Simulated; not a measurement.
Molecule: RuO3, net charge 0, triplet state. 
Geometry from a B3LYP-D3(BJ)/def2-TZVP optimisation:
```xyz
4

Ru    -0.0089    -0.0138     0.0249
O      1.4776    -0.3035    -0.7672
O     -0.5088    -0.7940     1.4304
O     -0.9201     1.1736    -0.8001
```
Charge 0, spin multiplicity 3.

Quantity: vertical singlet-triplet gap (E(singlet) - E(triplet); the singlet is one closed-shell determinant, which may describe it poorly; each state is the SCF solution reached for its spin; the UHF <S^2> is 2.98 for the triplet (pure: 2.00); for the singlet the Hartree-Fock reference is unstable and T1 is 0.036; for the triplet T1 is 0.103), in eV. Cores are frozen in MP2, double hybrids, RPA and coupled cluster. Open shells: UHF or UKS. Spin-orbit coupling is left out. Frozen are the shells of the preceding noble gas and the d and f shells that filled before the atom's block. Past Kr the def2 sets carry scalar-relativistic core potentials. CBS(X,Y): correlation extrapolated as X^-3; Hartree-Fock from the larger set. [CCSD(T)-MP2]/basis is that difference in the basis named.

| level | program | vertical singlet-triplet gap (eV) |
|---|---|---|
| HF/def2-SVPD | unnamed code | 2.96 |
| HF/def2-TZVPPD | unnamed code | 2.80 |
| HF/def2-QZVPPD | unnamed code | 2.76 |
| SVWN5/def2-TZVPD | unnamed code | -0.75 |

What does RI-MP2/CBS(def2-TZVPPD,def2-QZVPPD)+[CCSD(T)-MP2]/def2-SVPD give?

-0.87 eV
